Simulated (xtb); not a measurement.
xtb input (GFN2-xTB):

```bash
xtb mol.xyz --gfn 2 --ohess tight --chrg 0 --uhf 1
```
mol.xyz:
```
8

Br     2.31103225    -0.62396411    -0.14907154
C      0.41911910    -0.30306546     0.00204094
C     -0.51987046    -1.40276618     0.08678240
C     -1.79520926    -0.96327161     0.14680732
Se    -1.99731525     0.87206817     0.14952281
C     -0.10132919     0.93784767    -0.00017143
H     -0.23748379    -2.40359335     0.11547536
H      0.39874780     1.89198974    -0.06479422
```

End of the output:

```
   ------------------------------------------------------------------------
    298.15    0.699432E-02    0.480933E-01    0.390979E-01    0.899540E-02
   ------------------------------------------------------------------------

         :::::::::::::::::::::::::::::::::::::::::::::::::::::
         ::                  THERMODYNAMIC                  ::
         :::::::::::::::::::::::::::::::::::::::::::::::::::::
         :: total free energy         -16.696436959174 Eh   ::
         ::.................................................::
         :: total energy              -16.705432357961 Eh   ::
         :: zero point energy           0.041098948378 Eh   ::
         :: G(RRHO) w/o ZPVE           -0.032103549591 Eh   ::
         :: G(RRHO) contrib.            0.008995398787 Eh   ::
         :::::::::::::::::::::::::::::::::::::::::::::::::::::

optimized geometry written to: xtbopt.xyz

           -------------------------------------------------
          | TOTAL ENERGY              -16.705432357961 Eh   |
          | TOTAL ENTHALPY            -16.657339085731 Eh   |
          | TOTAL FREE ENERGY         -16.696436959174 Eh   |
          | GRADIENT NORM               0.000092052731 Eh/α |
          | HOMO-LUMO GAP               3.027822313877 eV   |
           -------------------------------------------------

------------------------------------------------------------------------
------------------------------------------------------------------------
 total:
 SCF:
 ANC optimizer:
 analytical hessian:
```
